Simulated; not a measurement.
Correlation energies from several functionals, in hartree. Species: Rn [Rn]; Cn [Rn] 5f14 6d10 7s2. Calculated with a radial shooting solver on a logarithmic mesh with Libxc functionals: non-relativistic Kohn-Sham, r2SCAN, spin-polarised, spherical densities, point nucleus; meta-GGA in the generalised Kohn-Sham scheme. Every spin shell is full or empty, so the densities are truly spherical. Functionals are evaluated on that one density, not self-consistently.

functional,Rn,Cn
PW92,-8.9915,-12.205
VWN5,-9.0270,-12.251
PZ,-9.0019,-12.223
Wigner,-4.6461,-6.0871
Chachiyo,-8.8947,-12.085
PBE,-5.3257,-7.4228
PBEsol,-5.9537,-8.2435
LYP,-4.6678,-6.2575
PW91,-5.7083,-7.9270
OP (B88),-4.5785,-6.1741
TPSS,-5.3234,-7.4180
revTPSS,-5.3689,-7.4700
SCAN,-5.3419,-7.4713
r2SCAN,-5.3618,-7.4711
Tao-Mo,-5.2061,-7.2939

Of two timed runs behind this, the shorter needed 0.38 s of wall time and the longer 0.53 s, on one thread (processor not recorded).
